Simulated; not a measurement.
Reactions of `[NH2][Sn][SH]`.

Isolated molecules relaxed with PBE0-D4/def2-TZVP; ΔE leaves out vibrations. CCSD(T)/CBS is the MP2 limit (def2-TZVPP, def2-QZVPP) plus CCSD(T) − MP2 in def2-TZVPP, frozen cores. This one scheme is used for every species. Elements past krypton have def2 core potentials. For Br, Ge, Sn outer-core shells are correlated without core-valence functions, which leaves a few kJ/mol of doubt a bond. Scalar relativity is left out up to krypton. Each species was taken in one conformer, which may not be the lowest.

Problem. Order these by ΔE at CCSD(T)/CBS, lowest first. (An estimate is asked.)
A. `[NH2][Sn][SH]` + `CCCSC` → `C[S][Sn][NH2]` + `CCCS`
B. `[NH2][Sn][SH]` + `CO[SiH](N)Cl` → `[SH][Sn][Cl]` + `CO[SiH](N)N`
C. `[NH2][Sn][SH]` + `CCCO` → `C[CH2][Sn][NH2]` + `OCS`
D. `[NH2][Sn][SH]` + `[CH3][Al]([NH2])[NH2]` → `[NH2][Sn][NH2]` + `[CH3][Al]([NH2])[SH]`
E. `[NH2][Sn][SH]` + `C[S][Zn][Br]` → `C[S][Sn][SH]` + `[NH2][Zn][Br]`
F. `[NH2][Sn][SH]` + `CB1B[SiH2]1` → `[CH3][Sn][SH]` + `NB1B[SiH2]1`
G. `[NH2][Sn][SH]` + `[F][GeH2][CH2][SiH3]` → `[F][Sn][SH]` + `[NH2][GeH2][CH2][SiH3]`

Solution. B (-49.7 kJ/mol), F (-26.5 kJ/mol), G (-1.9 kJ/mol), E (+8.0 kJ/mol), A (+17.0 kJ/mol), D (+40.3 kJ/mol), C (+158.3 kJ/mol).

Largest T1 diagnostic: 0.016, for `[F][Sn][SH]`.

Wall times of runs on species here (4 to 15 atoms): PBE0-D4/def2-TZVPP single point (22 runs), 0.5 to 15 s each on 2 to 4 threads, plus one NVIDIA H100 GPU for one of the runs; PBE0-D4/def2-TZVP vibrational analysis (17 runs), 10 s to 4.7 min each on 2 to 4 threads. They ran on various AMD EPYC, Arm Neoverse and Intel Xeon processors (where recorded). Some hosts and some GPUs were shared, and the program was a development build.
